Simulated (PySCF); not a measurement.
Compound: Mo(H2O)(CO)5, C5H2MoO6 (singlet state).
Bonds: Mo1–O2, Mo1–C5, Mo1–C7, Mo1–C9, Mo1–C11, Mo1–C13, C5–O6, C7–O8, C9–O10, C11–O12, C13–O14. Hydrogens: H3, H4 on O2.

The calculation used PBE0-D3(BJ)/def2-SVP geometry optimisation, gas phase, def2 core potentials past Kr (PySCF 2.14.0).

(1) How far are the bound atoms from Mo1?

(2) List the angles at Mo1.

(3) What is the shape at Mo1?

(4) What are the other bond lengths?

(5) Give some angles away from the centre.

Answers

(1) 6 atoms: C5 1.959 Å, C9 2.039 Å, C11 2.043 Å, C13 2.044 Å, C7 2.053 Å, O2 2.335 Å. The nearest atom not counted as bound is H4, at 2.84 Å (others tie with it).

(2) 
```csv
angle,degrees,distance of the outer atoms (Å)
O2–Mo1–C5,179.3,4.29
C7–Mo1–C9,177.4,4.09
C11–Mo1–C13,176.8,4.09
O2–Mo1–C9,92.2,3.16
O2–Mo1–C11,91.6,3.15
O2–Mo1–C13,91.5,3.14
O2–Mo1–C7,90.4,3.12
C9–Mo1–C11,90.3,2.89
C9–Mo1–C13,90.3,2.89
C7–Mo1–C11,89.6,2.89
C7–Mo1–C13,89.6,2.89
C5–Mo1–C7,88.9,2.81
C5–Mo1–C9,88.5,2.79
C5–Mo1–C11,88.5,2.79
C5–Mo1–C13,88.4,2.79
```

(3) Octahedral: the three widest angles are 179.3°, 177.4° and 176.8°, the others run from 88.4° to 92.2°. The Mo–C distances aren't all alike: 1.959 to 2.053 Å.

(4) C5–O6 1.152 Å; C7–O8 and 3 like bonds 1.145 Å. (A selection.)

(5) Mo1–C5–O6 179.9°, Mo1–C7–O8 176.8°.

Point group: Cs (every atom within 0.08 Å of its image). Charge 0, singlet. PBE0-D3(BJ)/def2-SVP frequencies: not computed here.

The PBE0-D3(BJ)/def2-SVP geometry optimisation behind this (14 atoms in its input) needed 8.6 min of wall time on one thread of AMD EPYC, with a peak memory of 0.92 GiB. The host was shared with other jobs, which can slow a run.
